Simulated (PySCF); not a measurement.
Isomers of C3H12BN. Level of theory: PBE0-D3(BJ)/def2-SVP geometry optimisation, gas phase (PySCF). Energies are electronic, without zero-point or thermal terms, for one conformer each. No frequencies were run at this level. Point groups hold within 0.08 Å.

**Question.** Rank from lowest to highest electronic energy at this level (kJ/mol).
A. `[BH3-:1][NH2+:2][CH:3]([CH3:4])[CH3:5]` with B1–N2–C3–C4 70°
B. `[BH3-:1][N@H+:2]([CH3:3])[CH2:4][CH3:5]` with B1–N2–C4–C5 -169°
C. `[CH3:1][CH:2]([CH3:3])[BH2-:4][NH3+:5]` with C1–C2–B4–N5 59°
D. `CB(C)(C)<-N` (B(NH3)Me3)
E. `[BH3-:1][NH2+:2][CH2:3][CH2:4][CH3:5]` with B1–N2–C3–C4 178°, N2–C3–C4–C5 63°

**Answer.** D (0.0), C (68.7), A (90.6), E (99.0), B (119.9).

Neighbours about 10 kJ/mol apart or less ([BH3-][NH2+]C(C)C and [BH3-][NH2+]CCC) can change places with a better method, another conformer or zero-point energy.

| SMILES | E (Eh) | E rel (kJ/mol) | dipole (D) | point group | A, B, C (MHz) |
| --- | --- | --- | --- | --- | --- |
| CB(C)(C)<-N | -200.79715 | 0.0 | 4.79 | – | 3919, 3918, 3837 |
| CC(C)[BH2-][NH3+] | -200.77099 | 68.7 | 5.34 | C1 | 7145, 3083, 2396 |
| [BH3-][NH2+]C(C)C | -200.76264 | 90.6 | 5.70 | C1 | 7222, 3347, 2572 |
| [BH3-][NH2+]CCC | -200.75946 | 99.0 | 6.04 | C1 | 11521, 2317, 2134 |
| [BH3-][N@H+](C)CC | -200.75148 | 119.9 | 5.59 | C1 | 7512, 3408, 2628 |

Run times: 5 timed runs behind this (PBE0-D3(BJ)/def2-SVP geometry optimisation; inputs of 17 atoms) took 22 to 94 s of wall time each (median 54 s), on one thread of various Arm Neoverse and Intel Xeon processors (where recorded). Some hosts were shared, so the times are rough.
